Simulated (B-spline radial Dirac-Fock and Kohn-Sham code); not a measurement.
# 6p3/2 photoionisation of Cf⁵⁺ near threshold

System: the Cf⁵⁺ ion in the configuration [Rn] 5f7. The computed 6p3/2 threshold is 82.25 eV; without correlation, outer thresholds are uncertain by 1 to 2 eV. With an open shell the threshold is an average over the terms of the final ion.

Input of the calculation (task.json; shells as n, l, electrons):

```json
{"items": [{
  "Z": 98,
  "q": 5,
  "cfg": [[1, 0, 2], [2, 0, 2], [2, 1, 6], [3, 0, 2], [3, 1, 6], [3, 2, 10], [4, 0, 2], [4, 1, 6], [4, 2, 10], [4, 3, 14], [5, 0, 2], [5, 1, 6], [5, 2, 10], [5, 3, 7], [6, 0, 2], [6, 1, 6]],
  "A": 251,
  "rrms": 5.8435,
  "do": ["binding", "quiet", "photo", "scan"],
  "hv": [60, 150, 200, 211.0, 353.0, 800, 1253.6, 1486.9, 2770.0, 4000, 5414.7, 38100.0, 46400.0, 59000.0, 60700.0, 104000.0]
}]}
```

Command: `python xray_run.py task.json out`

Level of theory: Dirac-Hartree-Slater photoionisation with all multipoles and Dirac-Fock thresholds; a radial finite-basis atomic code. Interchannel coupling and autoionising resonances are not included, so magnitudes near threshold are approximate.

Task: How do σ and β run from threshold to 400 eV kinetic energy?

Result: The cross section shows no minimum in this range. It is largest at the lowest energy, 0.713 Mb. β ranges from -0.39 (at 104.7 eV) to 1.19.

| kinetic energy (eV) | σ (Mb) | β |
| --- | --- | --- |
| 1.5 | 0.713 | 1.19 |
| 1.9 | 0.703 | 1.17 |
| 2.3 | 0.692 | 1.15 |
| 2.9 | 0.679 | 1.13 |
| 3.7 | 0.662 | 1.10 |
| 4.6 | 0.642 | 1.07 |
| 5.7 | 0.619 | 1.02 |
| 7.2 | 0.592 | 0.97 |
| 9.0 | 0.561 | 0.90 |
| 11.2 | 0.526 | 0.82 |
| 14.0 | 0.487 | 0.72 |
| 17.5 | 0.442 | 0.60 |
| 21.9 | 0.394 | 0.46 |
| 27.4 | 0.348 | 0.30 |
| 34.2 | 0.301 | 0.13 |
| 42.8 | 0.258 | -0.04 |
| 53.5 | 0.219 | -0.19 |
| 66.9 | 0.185 | -0.32 |
| 83.7 | 0.155 | -0.39 |
| 104.7 | 0.129 | -0.39 |
| 130.9 | 0.106 | -0.34 |
| 163.6 | 0.0859 | -0.26 |
| 204.6 | 0.0689 | -0.14 |
| 255.8 | 0.0555 | 0.00 |
| 319.9 | 0.0454 | 0.17 |
| 400.0 | 0.0373 | 0.36 |
